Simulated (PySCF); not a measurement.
Choosing a molecule for a target property.

Species are written as SMILES; each is one conformer at its optimised geometry, gas phase, non-relativistic unless stated. Electronic properties by PySCF.

Dipoles, sizes and rotational constants follow the conformer. The torsions of the flexible species, by atom-mapped SMILES:
- `[CH2:1]=[N:2][Si@H:3]([C:4]#[N:5])[N:6]([CH3:7])[SiH3:8]`: C1–N2–Si3–C4 -120°, N2–Si3–N6–C7 160°
- `[SiH3:1][CH2:2][SiH2:3][c:4]1[n:5][cH:6][n:7][nH:8]1`: Si1–C2–Si3–C4 -63°, C2–Si3–C4–N5 -18°
- `[CH:1]#[C:2][C@H:3]([SiH2:4][SiH3:5])[C:6](=[O:7])[OH:8]`: C2–C3–Si4–Si5 -65°, C2–C3–C6–O7 60°, H–O8–C6–C3 -178°
- `[O:1]=[C:2]([Cl:3])[c:4]1[cH:5][cH:6][cH:7][c:8]([F:9])[cH:10]1`: O1–C2–C4–C5 0°
- `[O:1]=[C:2]([OH:3])[C:4]#[C:5][SiH2:6][CH2:7][SiH3:8]`: C5–Si6–C7–Si8 180°, H–O3–C2–O1 0°
- `[CH3:1][PH:2][CH2:3][SiH3:4]`: C1–P2–C3–Si4 -165°
- `[N:1]#[C:2][Si:3]([NH2:4])([NH2:5])[SiH:6]1[CH2:7][CH2:8]1`: C2–Si3–Si6–C7 -141°, H–N4–Si3–C2 78°, H–N4–Si3–C2 -64°, H–N5–Si3–C2 173°, H–N5–Si3–C2 -48°

The conformers of `N#C[C@@H]1C[Si@H](N)N[SiH2]1` and `CN1C[Si@H](C#N)N[SiH2]1` aren't listed.

Question: Wanted: smallest rotational constant above 0.75 GHz (GFN2-xTB) and dipole moment below 4 D (PBE0/def2-SVPD), at GFN2-xTB geometries. Which candidate meets both?
A. `C=N[Si@H](C#N)N(C)[SiH3]`
B. `O=C(O)C#C[SiH2]C[SiH3]`
C. `c1nc([SiH2]C[SiH3])[nH]n1`
D. `C#C[C@H]([SiH2][SiH3])C(=O)O`
E. `O=C(Cl)c1cccc(F)c1`

Answer: D. Computed values:
| species | smallest rotational constant | dipole moment |
| --- | --- | --- |
| O=C(O)C#C[SiH2]C[SiH3] | 0.369 GHz | 1.31 D |
| O=C(Cl)c1cccc(F)c1 | 0.563 GHz | 3.09 D |
| c1nc([SiH2]C[SiH3])[nH]n1 | 0.710 GHz | 2.31 D |
| C=N[Si@H](C#N)N(C)[SiH3] | 0.788 GHz | 4.34 D |
| C#C[C@H]([SiH2][SiH3])C(=O)O | 0.962 GHz | 1.47 D |

Question: Wanted: electronic spatial extent ⟨r²⟩ about the centre of nuclear charge above 2000 bohr² (PBE0/def2-SVPD) and HOMO energy below -7.9 eV (PBE0/def2-SVPD), at GFN2-xTB geometries. Which candidate meets both?
A. `C=N[Si@H](C#N)N(C)[SiH3]`
B. `CPC[SiH3]`
C. `O=C(Cl)c1cccc(F)c1`
D. `N#C[Si](N)(N)[SiH]1CC1`
E. `O=C(O)C#C[SiH2]C[SiH3]`
F. `[SiH3]C[SiH2]c1ncn[nH]1`
G. `C#C[C@H]([SiH2][SiH3])C(=O)O`

Answer: E. Computed values:
```csv
species,electronic spatial extent ⟨r²⟩ about the centre of nuclear charge,HOMO energy
CPC[SiH3],748 bohr²,-6.85 eV
C#C[C@H]([SiH2][SiH3])C(=O)O,1400 bohr²,-7.72 eV
C=N[Si@H](C#N)N(C)[SiH3],1524 bohr²,-7.30 eV
N#C[Si](N)(N)[SiH]1CC1,1582 bohr²,-7.06 eV
[SiH3]C[SiH2]c1ncn[nH]1,1638 bohr²,-7.84 eV
O=C(Cl)c1cccc(F)c1,1779 bohr²,-7.97 eV
O=C(O)C#C[SiH2]C[SiH3],2803 bohr²,-8.22 eV
```

Question: Wanted: HOMO–LUMO gap between 6.7 eV and 7.2 eV (PBE0/def2-SVPD) and static isotropic polarisability above 102 au (PBE0/def2-SVPD), at GFN2-xTB geometries. Which candidate meets both?
A. `N#C[C@@H]1C[Si@H](N)N[SiH2]1`
B. `CPC[SiH3]`
C. `C=N[Si@H](C#N)N(C)[SiH3]`
D. `O=C(O)C#C[SiH2]C[SiH3]`
E. `O=C(Cl)c1cccc(F)c1`
F. `n1cn[nH]c1[SiH2]C[SiH3]`
G. `C#C[C@H]([SiH2][SiH3])C(=O)O`

Answer: G. Computed values:
```
                     species  HOMO–LUMO gap  static isotropic polarisability
          O=C(Cl)c1cccc(F)c1        5.44 eV                          98.0 au
    C=N[Si@H](C#N)N(C)[SiH3]        5.64 eV                         103.7 au
      O=C(O)C#C[SiH2]C[SiH3]        6.46 eV                         112.9 au
C#C[C@H]([SiH2][SiH3])C(=O)O        6.98 eV                         107.9 au
                   CPC[SiH3]        7.09 eV                          80.0 au
     n1cn[nH]c1[SiH2]C[SiH3]        7.31 eV                         106.3 au
N#C[C@@H]1C[Si@H](N)N[SiH2]1        7.57 eV                         100.2 au
```

Question: Wanted: lowest triplet excitation (Tamm–Dancoff) between 4 eV and 4.7 eV (TDA PBE0/def2-SVPD) and lowest singlet excitation below 5.8 eV (TDDFT PBE0/def2-SVPD), at GFN2-xTB geometries. Which candidate meets both?
A. `C#C[C@H]([SiH2][SiH3])C(=O)O`
B. `O=C(O)C#C[SiH2]C[SiH3]`
C. `O=C(Cl)C1=CC=CC(F)=C1`
D. `N#C[C@@H]1C[Si@H](N)N[SiH2]1`
E. `n1[nH]c(nc1)[SiH2]C[SiH3]`
F. `N#C[Si@H](N(C)[SiH3])N=C`
G. `CN1C[Si@H](C#N)N[SiH2]1`

Answer: B. Computed values:
```
                     species  lowest triplet excitation (Tamm–Dancoff)  lowest singlet excitation
    N#C[Si@H](N(C)[SiH3])N=C                                   3.36 eV                    3.96 eV
       O=C(Cl)C1=CC=CC(F)=C1                                   3.51 eV                    4.43 eV
      O=C(O)C#C[SiH2]C[SiH3]                                   4.19 eV                    4.61 eV
   n1[nH]c(nc1)[SiH2]C[SiH3]                                   4.66 eV                    5.86 eV
     CN1C[Si@H](C#N)N[SiH2]1                                   4.78 eV                    4.83 eV
C#C[C@H]([SiH2][SiH3])C(=O)O                                   5.17 eV                    5.67 eV
N#C[C@@H]1C[Si@H](N)N[SiH2]1                                   5.95 eV                    6.24 eV
```

Cost: 9 timed runs behind this (TDDFT PBE0/def2-SVPD; inputs of 13 to 17 atoms) needed 13 s to 2.4 min of wall time each (median 1.7 min), on one thread of various Arm Neoverse and Intel Xeon processors. The hosts were shared with other jobs, which can slow a run.
